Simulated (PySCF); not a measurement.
Species: methyl ethanesulfonate, C₃H₈O₃S.
Geometry (GFN2-xTB, Å), atoms numbered from 1 in this order:
```
atom  x, y, z in Å
C1    -1.7735    0.7618    0.3337
C2    -1.0872   -0.5808    0.3760
S3     0.0950   -0.6441   -0.9941
O4     0.8182   -1.8797   -0.9360
O5    -0.5605   -0.2788   -2.2036
O6     1.1022    0.5658   -0.6377
C7     2.1705    0.2832    0.2405
H8    -1.0508    1.5566    0.5006
H9    -2.2108    0.9033   -0.6513
H10   -2.5571    0.8295    1.0859
H11   -1.7714   -1.4073    0.2101
H12   -0.5162   -0.7507    1.2832
H13    3.0291    0.8707   -0.0839
H14    2.4068   -0.7818    0.1909
H15    1.9014    0.5602    1.2639
```

A PySCF run (density fitting, gas phase, GFN2-xTB geometry) gave HOMO -10.45 eV, LUMO 0.87 eV, dipole 4.72 D and E = -742.439 Eh.

Question: Which of these levels was it?
A. wB97X/pcSseg-1
B. CAM-B3LYP/def2-SVPD
C. PBE0/pcSseg-1

Answer: B. It is CAM-B3LYP/def2-SVPD. All candidates on this geometry:

| level and settings | kind | basis functions | SCF cycles | E (Eh) | HOMO (eV) | LUMO (eV) | dipole (D) |
| --- | --- | --- | --- | --- | --- | --- | --- |
| PBE0/pcSseg-1 | global hybrid | 166 | 14 | -742.3540 | -8.89 | 0.93 | 4.55 |
| CAM-B3LYP/def2-SVPD | range-separated hybrid | 220 | 13 | -742.4386 | -10.45 | 0.87 | 4.72 |
| wB97X/pcSseg-1, level shift 0.2 Eh | range-separated hybrid | 166 | 12 | -742.7855 | -11.32 | 2.96 | 4.65 |

The nearest other candidate, by the summed differences of HOMO and LUMO, is PBE0/pcSseg-1: its HOMO differs by +1.56 eV and its LUMO by +0.06 eV. Cycle counts include a coarse-grid stage where the run had one.

Wall times with 15 atoms in the input: PBE0/pcSseg-1 NMR shielding, 18 s on one thread (processor not recorded); wB97X/pcSseg-1 NMR shielding, 29 s on one thread of Intel Xeon Platinum 8488C; TDDFT CAM-B3LYP/def2-SVPD, 63 s on one thread (processor not recorded). The times give a sense of scale, and aren't a controlled comparison. Some hosts were shared with other jobs.
